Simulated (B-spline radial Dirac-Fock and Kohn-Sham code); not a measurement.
Model: ΔSCF Dirac-Fock with Breit, self-energy and vacuum polarisation, finite nucleus, configuration average. Program: a B-spline atomic structure program. No correlation.

Q: An atom or ion in its tabulated ground configuration has these computed binding energies (the last is its least bound level). Which is it?

```
level  binding energy (eV)
    K              69740.1
   L2              13418.8
   L3              12156.1
   M2               4623.1
   M3               4334.2
   M4               3957.2
   M5               3894.8
```

A: Ta⁴⁵⁺: Z = 73 with 28 electrons, [Ar] 3d10. The hydrogen-like estimate √(E/Ry) = 71.6 for the K level lies 1.4 below Z (screening lowers it, relativity raises it); the outermost level, at 3894.8 eV, fixes the charge.

Q: Identify the element and charge state from the binding energies below (tabulated ground configuration; the least bound level is included).

```tsv
level	binding energy (eV)
3p3/2	3634.3
3d3/2	3112.3
4p1/2	1051.8
4f5/2	327.0
4f7/2	320.2
5d3/2	142.6
6s	102.2
```

A: Rn⁷⁺: Z = 86 with 79 electrons, [Xe] 4f14 5d10 6s1.

Q: Identify the element and charge state from the binding energies below (tabulated ground configuration; the least bound level is included).

```csv
level,binding energy (eV)
K,139449.6
L1,27841.9
M1,8016.3
M4,5648.3
N2,2682.9
N7,1531.3
"O2,3",1168.8
```

A: Es³³⁺: Z = 99 with 66 electrons, [Kr] 4d10 4f14 5s2 5p4. The hydrogen-like estimate √(E/Ry) = 101.2 for the K level lies 2.2 above Z (screening lowers it, relativity raises it); the outermost level, at 1168.8 eV, fixes the charge.
